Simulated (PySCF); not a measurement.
Compounds:
1. SMILES CC(C)P1(=O)CC1, C$_{5}$H$_{11}$OP
2. `C=C/C=N/NC1CC1`, C$_{6}$H$_{10}$N$_{2}$
3. `C=C/C(CC)=N\N=C`, C$_{6}$H$_{10}$N$_{2}$
4. SMILES C(C)(=O)CP(C)C, C$_{5}$H$_{11}$OP
5. SMILES C#CCNN=C(C)C, C$_{6}$H$_{10}$N$_{2}$
6. SMILES C=C/C(=C/C)C(=O)Cl, C$_{6}$H$_{7}$ClO
7. SMILES [O-][n+]1ccc(C(F)F)cc1, C$_{6}$H$_{5}$F$_{2}$NO
8. SMILES C=C(C)COC(F)F, C$_{5}$H$_{8}$F$_{2}$O

Method: shieldings: GIAO PBE0/pcSseg-1, coordinates at the GFN2-xTB level, in PySCF (rapidly exchanging positions averaged, single conformer, relativity neglected, isolated molecule).

δ = σ(ref) − σ, references computed at the same level: 1H (σref 31.72), 13C (σref 186.93) vs TMS. Shifts are as computed. Against solution values, carbons near 30 ppm lie about +3 ppm off and those near 130 ppm about +5 ppm; carbons on Cl a further +6 ppm. Of 1211 compounds with measured shifts, 218 miss one by over three times the rms of a fit or turn the order of signals round; such compounds aren't used in these exercises. Carbons bonded to Cl come out too deshielded. OH and NH positions are gas-phase values without hydrogen bonding to other molecules.

**Question.** Which show a 13C signal between 160 and 185 ppm?

**Answer.** 6 (180.3: carbonyl carbon).

**Question.** Which show a 13C signal above 185 ppm?

**Answer.** 4 (209.4: ketone carbonyl carbon).

**Question.** Which show a 13C signal between 100 and 160 ppm?

**Answer.** 2 (145.0, 134.1, 118.3: alkene CH, C=N carbon, terminal =CH2 carbon); 3 (135.4, 132.8, 130.4, 110.8: alkene CH, terminal =CH2 carbon, C=N carbon); 5 (137.1: C=N carbon); 6 (146.5, 143.7, 142.7, 128.0: α carbon of a C=C–C=O unit, β carbon of a C=C–C=O unit, alkene CH, terminal =CH2 carbon); 7 (144.6, 132.5, 131.5, 120.5: aromatic CH next to a ring nitrogen, substituted aromatic carbon, aromatic CH, sp3 CH bonded to 2 F, on an aromatic ring); 8 (148.8, 125.4, 123.1: fully substituted alkene carbon, terminal =CH2 carbon, sp3 CH bonded to 2 F and O).

**Question.** Which give exactly 3 13C signals?

**Answer.** 1 (δ 34.0, 18.1, 8.2).

Time and hardware: 8 timed runs behind this (PBE0/pcSseg-1 NMR shielding; inputs of 15 to 18 atoms) took 24 s to 1.9 min of wall time each (median 46 s), on one thread of various Arm Neoverse and Intel Xeon processors (where recorded). Some hosts were shared, so the times are rough.
